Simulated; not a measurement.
Er, 68 electrons, occupied as [Kr] 4d10 4f12 5s2 5p5.5 6s2 7s0.5 (fractional occupations, a model configuration). Calculated with a radial shooting solver on a logarithmic mesh with Libxc functionals: Dirac Kohn-Sham, PBE, spin-unpolarised, spherical densities, finite nucleus; open shells fill j = l - 1/2 first; Fermi nuclear charge, rms radius 5.2516 fm.

X-ray form factor f0, the Fourier transform of the density (f0(0) = 68):

sin(theta)/lambda (1/angstrom)  f0 (electrons)
0.05                                    66.354
0.1                                     63.624
0.15                                    60.347
0.2                                     56.960
0.25                                    53.562
0.3                                     50.220
0.4                                     44.040
0.5                                     38.792
0.6                                     34.400
0.8                                     27.515
1                                       22.600
1.25                                    18.610
1.5                                     16.113
2                                       12.612

Cost: the calculation behind this took 0.19 s of wall time on one thread (processor not recorded).
